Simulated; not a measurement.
The numbers below are computed, except where a source is named.
Ionisation ladder of silicon, from Si to Si13+. Each ion is in the ground configuration listed by NIST, and IE = E(next ion) - E(this ion), with E = 0 for the bare nucleus. Level of theory: Dirac Kohn-Sham, PBE, spin-unpolarised, spherical densities, finite nucleus; open shells are shared between the two j in proportion to 2j + 1; Fermi nuclear charge, rms radius 3.1224 fm (a radial shooting solver on a logarithmic mesh with Libxc functionals).

[
 {"species": "Si", "configuration": "[Ne] 3s2 3p2", "E (hartree)": "-289.83702", "IE, Delta-SCF (eV)": "7.740", "IE, NIST (eV)": "8.152", "kind": "exp.", "error (eV)": "-0.412"},
 {"species": "Si+", "configuration": "[Ne] 3s2 3p1", "E (hartree)": "-289.55258", "IE, Delta-SCF (eV)": "15.993", "IE, NIST (eV)": "16.346", "kind": "exp.", "error (eV)": "-0.353"},
 {"species": "Si2+", "configuration": "[Ne] 3s2", "E (hartree)": "-288.96485", "IE, Delta-SCF (eV)": "33.971", "IE, NIST (eV)": "33.493", "kind": "exp.", "error (eV)": "+0.478"},
 {"species": "Si3+", "configuration": "[Ne] 3s1", "E (hartree)": "-287.71642", "IE, Delta-SCF (eV)": "45.152", "IE, NIST (eV)": "45.142", "kind": "exp.", "error (eV)": "+0.011"},
 {"species": "Si4+", "configuration": "[Ne]", "E (hartree)": "-286.05710", "IE, Delta-SCF (eV)": "168.04", "IE, NIST (eV)": "166.77", "kind": "exp.", "error (eV)": "+1.3"},
 {"species": "Si5+", "configuration": "[He] 2s2 2p5", "E (hartree)": "-279.88177", "IE, Delta-SCF (eV)": "209.01", "IE, NIST (eV)": "205.28", "kind": "semi-emp.", "error (eV)": "+3.7"},
 {"species": "Si6+", "configuration": "[He] 2s2 2p4", "E (hartree)": "-272.20077", "IE, Delta-SCF (eV)": "252.83", "IE, NIST (eV)": "246.57", "kind": "semi-emp.", "error (eV)": "+6.3"},
 {"species": "Si7+", "configuration": "[He] 2s2 2p3", "E (hartree)": "-262.90929", "IE, Delta-SCF (eV)": "299.35", "IE, NIST (eV)": "303.59", "kind": "semi-emp.", "error (eV)": "-4.2"},
 {"species": "Si8+", "configuration": "[He] 2s2 2p2", "E (hartree)": "-251.90834", "IE, Delta-SCF (eV)": "348.37", "IE, NIST (eV)": "351.3", "kind": "semi-emp.", "error (eV)": "-2.9"},
 {"species": "Si9+", "configuration": "[He] 2s2 2p1", "E (hartree)": "-239.10595", "IE, Delta-SCF (eV)": "399.63", "IE, NIST (eV)": "401.38", "kind": "semi-emp.", "error (eV)": "-1.7"},
 {"species": "Si10+", "configuration": "[He] 2s2", "E (hartree)": "-224.41967", "IE, Delta-SCF (eV)": "477.05", "IE, NIST (eV)": "476.27", "kind": "semi-emp.", "error (eV)": "+0.8"},
 {"species": "Si11+", "configuration": "[He] 2s1", "E (hartree)": "-206.88839", "IE, Delta-SCF (eV)": "521.51", "IE, NIST (eV)": "523.42", "kind": "theory", "error (eV)": "-1.9"},
 {"species": "Si12+", "configuration": "[He]", "E (hartree)": "-187.72319", "IE, Delta-SCF (eV)": "2456.3", "IE, NIST (eV)": "2437.7", "kind": "theory", "error (eV)": "+18.6"},
 {"species": "Si13+", "configuration": "1s1", "E (hartree)": "-97.45622", "IE, Delta-SCF (eV)": "2651.9", "IE, NIST (eV)": "2673.2", "kind": "theory", "error (eV)": "-21.3"}
]

Reference values: NIST Atomic Spectra Database (exp. = measured, semi-emp. = semi-empirical, theory = theoretical value adopted there). The ionisation energy per charge of the ion left behind rises most, in proportion, at Si12+ ([He]), from 43.459 to 188.95 eV. Against the entries that are not theoretical the mean signed error is -0.3 % and the largest -5.0 %. Spin polarisation and multiplet splitting are left out, so open shells lie too high by an amount that depends on their filling.

Beside tabulated values, note that spin-unpolarised runs miss the spin-polarisation part of the exchange energy of open shells.

Run times: 14 timed runs behind this took 0.03 to 5.4 s of wall time each (median 0.06 s), on one thread (processor not recorded).
